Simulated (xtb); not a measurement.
C₂H₈Si (SMILES C[SiH2]C), singlet, from a rough starting geometry.

xtb was given this input:
```
$ xtb mol.xyz --gfn 2 --opt vtight --json

# file mol.xyz
11

Si     0.05338064    -0.60127974    -0.47827683
C      1.48340567     0.62160997    -0.02595388
C     -1.53181944    -0.13893771     0.48573336
H      0.38342322    -2.00169321    -0.12957029
H     -0.19670284    -0.49695284    -1.95789607
H      1.22331007     1.62425510    -0.23152947
H      2.35147456     0.32797406    -0.57701024
H      1.71418210     0.55735372     1.00135752
H     -2.28054374    -0.72337348     0.22620814
H     -1.81768898     0.96523831     0.25422749
H     -1.35957407    -0.15282980     1.57043970
```

### Question
Predict the total energy at the end of the optimisation from GFN2-xTB run with xtb.

### Answer
-20.151093 Ry

### Question
Estimate the dipole moment that GFN2-xTB returns for this input.

### Answer
0.45 D
